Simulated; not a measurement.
All-electron atom: Md+ in [Rn] 5f13.25 7s0.75 (fractional occupations, a model configuration). All-electron calculation, Dirac Kohn-Sham, PBE, spin-unpolarised, spherical densities, finite nucleus; open shells fill j = l - 1/2 first; Fermi nuclear charge, rms radius 5.89 fm (estimated from 0.836 A^(1/3) + 0.57 fm). Program: a radial shooting solver on a logarithmic mesh with Libxc functionals. Some entries of the table are withheld. Estimate them.

| orbital | occ. | eigenvalue (eV) | r(max) (bohr) | <1/r> (bohr^-1) |
|---|---|---|---|---|
| 1s1/2 | 2 | -145769.0 | 0.006778 | 146.4 |
| 2s1/2 | 2 | -28244.90 | 0.04183 | 37.89 |
| 2p1/2 | 2 | -27371.81 | 0.02891 | 37.99 |
| 2p3/2 | 4 | -21213.50 | 0.03909 | 25.42 |
| 3s1/2 | 2 | -7336.488 | 0.1188 | 13.61 |
| 3p1/2 | 2 | -6926.236 | 0.1092 | 13.55 |
| 3p3/2 | 4 | -5473.030 | 0.1292 | 10.21 |
| 3d3/2 | 4 | -4827.304 | 0.09855 | 10.11 |
| 3d5/2 | 6 | -4550.285 | 0.1037 | 9.509 |
| 4s1/2 | 2 | -1967.660 | 0.2633 | (1) |
| 4p1/2 | 2 | (2) | 0.2583 | 5.736 |
| 4p3/2 | 4 | (3) | 0.2959 | 4.593 |
| 4d3/2 | 4 | -1075.343 | 0.2824 | 4.421 |
| 4d5/2 | 6 | -1005.402 | 0.2927 | 4.209 |
| 4f5/2 | 6 | -605.2865 | 0.2438 | 3.973 |
| 4f7/2 | 8 | -585.7425 | 0.2482 | 3.894 |
| 5s1/2 | 2 | -456.1327 | 0.5346 | 2.655 |
| 5p1/2 | 2 | -375.9221 | 0.5446 | 2.545 |
| 5p3/2 | 4 | -272.5198 | 0.6192 | 2.104 |
| 5d3/2 | 4 | -155.1704 | (4) | 1.884 |
| 5d5/2 | 6 | -139.9489 | (5) | 1.798 |
| 6s1/2 | 2 | -66.9085 | 1.122 | 1.094 |
| 6p1/2 | 2 | (6) | 1.215 | 0.9666 |
| 6p3/2 | 4 | (7) | 1.444 | 0.7682 |
| 5f5/2 | 6 | -11.9085 | 0.7980 | 1.259 |
| 5f7/2 | 7.25 | -9.7950 | 0.8158 | 1.211 |
| 7s1/2 | 0.75 | -9.2956 | 3.020 | 0.3558 |
| 6d3/2 | 0 | -6.0007 | 2.176 | 0.4282 |
| 7p1/2 | 0 | -5.8053 | 3.790 | 0.2779 |
| 6d5/2 | 0 | -5.4466 | 2.370 | 0.3928 |
| 7p3/2 | 0 | -4.7190 | 4.560 | 0.2353 |

Answer. 
(1) 4s1/2 <1/r> (bohr^-1): 5.839
(2) 4p1/2 eigenvalue (eV): -1775.204
(3) 4p3/2 eigenvalue (eV): -1378.965
(4) 5d3/2 r(max) (bohr): 0.6539
(5) 5d5/2 r(max) (bohr): 0.6771
(6) 6p1/2 eigenvalue (eV): -43.1485
(7) 6p3/2 eigenvalue (eV): -27.8152

The run behind this took 0.3 s of wall time on one thread (processor not recorded).
